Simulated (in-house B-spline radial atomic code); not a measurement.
Orbital energies and mean radii along the 55-electron series, configuration [Kr] 4d10 4f9. The effective charge is n√(-2ε), a non-relativistic measure. Computed with a radial B-spline atomic code at the basis-set limit: Dirac-Hartree-Fock, average of the configuration, finite nuclei.

```tsv
ion	Z	energy of 4d3/2 (Eh)	mean radius of 4d3/2 (bohr)	energy of 4p1/2 (Eh)	mean radius of 4p1/2 (bohr)	energy of 4s1/2 (Eh)	mean radius of 4s1/2 (bohr)	effective charge of 4d3/2
Th35+	90	-67.723	0.34446	-85.34	0.32111	-91.178	0.32347	46.553
Pa36+	91	-70.845	0.33837	-89.196	0.31518	-95.172	0.31773	47.614
U37+	92	-74.037	0.33248	-93.151	0.30941	-99.262	0.31215	48.674
Np38+	93	-77.296	0.32678	-97.208	0.30379	-103.46	0.30669	49.734
Pu39+	94	-80.626	0.32126	-101.37	0.29833	-107.76	0.30139	50.794
Am40+	95	-84.024	0.31592	-105.63	0.293	-112.16	0.29621	51.853
Cm41+	96	-87.491	0.31074	-110	0.2878	-116.68	0.29115	52.912
Bk42+	97	-91.029	0.30572	-114.48	0.28273	-121.3	0.28622	53.971
Cf43+	98	-94.636	0.30085	-119.07	0.27779	-126.04	0.2814	55.03
Es44+	99	-98.313	0.29612	-123.78	0.27296	-130.89	0.27669	56.089
Fm45+	100	-102.06	0.29153	-128.6	0.26824	-135.85	0.27208	57.148
Md46+	101	-105.88	0.28707	-133.54	0.26362	-140.94	0.26758	58.207
```

Task: How does the screening of 4d3/2 change?

Result: Z less the effective charge goes from 43.45 at Z = 90 to 42.79 at Z = 101; as the effective charge is taken from the energy by the non-relativistic formula, relativistic binding enters this too.

Run times: 12 timed runs behind this took 0.59 to 0.98 s of wall time each (median 0.84 s), on one thread (processor not recorded).
